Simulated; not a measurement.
A basis-limit estimate, worked out

An elementary step of C₂H₁₀SSi, closed shell (CH₆SSi ([CH3][SiH2][SH]) + CH₄ → C₂H₈Si (C[SiH2]C) + H₂S; bonds formed: Si1–C7, S2–H6; bonds broken: Si1–S2, H6–C7). “Start” is the structure reached by relaxing down from the saddle towards the reactants; PBE0-D4/def2-TZVP structures. The saddle:

```
atom    x (Å)    y (Å)    z (Å)
 Si1  -0.7765  -0.2033   0.2665
  S2   1.1990  -1.8800   0.1535
  H3  -1.8335   0.7991  -0.1204
  H4  -1.5480  -1.4631   0.3484
  C5   0.0274   0.6179   1.7328
  H6   0.4467  -0.6751  -0.9649
  C7  -0.0730   0.2240  -1.7346
  H8   2.2008  -1.0251   0.4238
  H9   0.8634   1.2392   1.3997
 H10  -0.6969   1.2716   2.2258
 H11   0.4182  -0.1220   2.4300
 H12  -1.0247   0.0278  -2.2253
 H13   0.0619   1.2860  -1.5319
 H14   0.7352  -0.0971  -2.4035
```

Program: an electronic-structure code. Basis: def2-TZVPP and def2-QZVPP. Cores are frozen in the correlated methods.

Energies in eV:

| quantity | saddle | start |
| --- | --- | --- |
| Hartree–Fock, triple zeta (X = 3) | -20897.60980 | -20901.50651 |
| Hartree–Fock, quadruple zeta (X = 4) | -20898.28531 | -20902.17966 |
| MP2 correlation, X = 3 | -19.61658 | -18.74732 |
| MP2 correlation, X = 4 | -20.97241 | -20.07908 |
| CCSD(T) correlation, X = 3 | -22.20159 | -21.41332 |

Problem. Work out the barrier at the basis limit: extrapolate Hartree–Fock as E(X) = E∞ + A exp(−7.88 √X) and the MP2 correlation as E(X) = E∞ + B X^−2.97 (the exponents that Neese and Valeev fitted for def2-TZVPP and QZVPP), then add CCSD(T) − MP2 in triple zeta.

Solution. Each step is linear, so take the differences first (saddle − start): Hartree–Fock 3.89671 (X = 3) and 3.89435 (X = 4); MP2 correlation -0.86926 and -0.89333; CCSD(T) correlation -0.78827.
Two points give E∞ = E(4) + w [E(4) − E(3)], with w = 1/(exp(7.88 (2 − √3)) − 1) = 0.1377 for Hartree–Fock and w = 1/((4/3)^2.97 − 1) = 0.7407 for the correlation.
Hartree–Fock: 3.89435 + 0.1377 × (-0.00236) = 3.8940 eV.
MP2 correlation: -0.89333 + 0.7407 × (-0.02407) = -0.9112 eV.
CCSD(T) − MP2: -0.78827 − (-0.86926) = 0.0810 eV.
Sum: 3.8940 + (-0.9112) + 0.0810 = 3.0638 eV, or 70.65 kcal/mol. Plain CCSD(T) in triple zeta gives 3.1084 eV, so the larger basis shifts the result by -0.0446 eV.

No T1 diagnostic of these runs exceeds 0.011.

Labels in which every atom is bracketed show which atoms are joined, not bond orders.

For scale, one of the runs: CCSD(T)/def2-TZVPP, 286 basis functions, launched by `dft run in.yaml --threads 8 --pin off --events-out ev --progress --plain --max-ram 19148MiB`. Hardware: 8 CPU threads of an Intel Xeon 6975P-C, shared host. Wall time 37 s; peak host memory 8.8 GiB.
